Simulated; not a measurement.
Problem. Coulomb parameter of the 3d shell of the zinc ion Zn2+ in the model configuration [Ar] 3d9 4s1, as a second difference U = [E(n + 0.5) + E(n - 0.5) - 2 E(n)] / (0.5)^2 with all orbitals relaxed. "Bare": the charge of the atom changes with n. "Screened": the 4s shell takes up the change at fixed total charge, which measures U(3d,3d) + U(4s,4s) - 2 U(3d,4s). All-electron calculation, Dirac Kohn-Sham, PBE, spin-unpolarised, spherical densities, point nucleus; open shells are shared between the two j in proportion to 2j + 1. Program: a radial shooting solver on a logarithmic mesh with Libxc functionals. Estimate both.

Solution. U(bare) = 19.766 eV, U(screened by 4s) = 5.178 eV.

Run times: 5 timed runs behind this took 0.13 s of wall time each, on one thread (processor not recorded).
